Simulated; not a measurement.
Reactions of C₃H₃Cl, SMILES `C#CCCl`.

Isolated molecules relaxed with PBE0-D4/def2-TZVP; ΔE leaves out vibrations. CBS: MP2 limit from def2 TZ/QZ plus the TZ coupled-cluster correction, frozen cores. This one scheme is used for every species, atoms too. Functionals use def2-TZVPP. Open shells (•) are unrestricted, without spin–orbit coupling. Spin–orbit coupling would lower the free atoms: a little for C, Cl. For Ge outer-core shells are correlated without core-valence functions, so the limit isn't a true one: a few kJ/mol of doubt a bond, and 10 to 20 or more in all where bonds break to atoms. Scalar relativity is left out up to krypton. One conformer a species, not always the lowest.

| reaction | PBE-D4 (kcal/mol) | ωB97X-V (kcal/mol) | ωB97M-V (kcal/mol) |
| --- | --- | --- | --- |
| `C#CCCl` + `OCF` → `C#CCOCF` + HCl | 2.7 | 1.1 | 1.5 |
| `C#CCCl` → 3 C• + Cl• + 3 H• | 702.5 | 676.3 | 680.3 |
| `C#CCCl` + `[CH3][GeH3]` → `C#CC[CH2][GeH3]` + HCl | -5.2 | -6.1 | -6.1 |
| `C#CCCl` + H₂ → acetylene + `CCl` | -9.3 | -12.0 | -12.0 |
| `C#CCCl` + `[ZnH2]` → `Cl[CH2][ZnH]` + acetylene | -1.1 | -1.9 | -2.4 |
| `C#CCCl` → `ClC1C=C1` | 8.3 | 9.4 | 11.3 |
| `C#CCCl` + `[Cl][GeH2][Cl]` → `Cl[CH2][GeH]([Cl])[Cl]` + acetylene | -1.6 | -2.8 | -3.4 |
| `C#CCCl` + `[CH3][GeH2][F]` → `C#[C][GeH]([CH3])[F]` + `CCl` | -10.3 | -12.3 | -12.5 |

(1) Give the CCSD(T)/CBS values in the same order. (Estimate.)

Largest T1 diagnostic: 0.016, for `[ZnH2]`.

Answers

(1) Computed: 1.9, 677.1, -7.2, -12.2, -4.2, 13.5, -4.5, -13.5 kcal/mol.

Wall times of runs on species here (2 to 13 atoms): PBE-D4/def2-TZVPP single point (16 runs), 0.1 to 2.6 s each on 2 to 4 threads, plus one NVIDIA H100 GPU for one of the runs; PBE0-D4/def2-TZVP vibrational analysis (14 runs), 0.15 s to 2.5 min each on 2 to 4 threads. They ran on various AMD EPYC, Arm Neoverse and Intel Xeon processors (where recorded). Some hosts and some GPUs were shared with other jobs. The program was a development build.
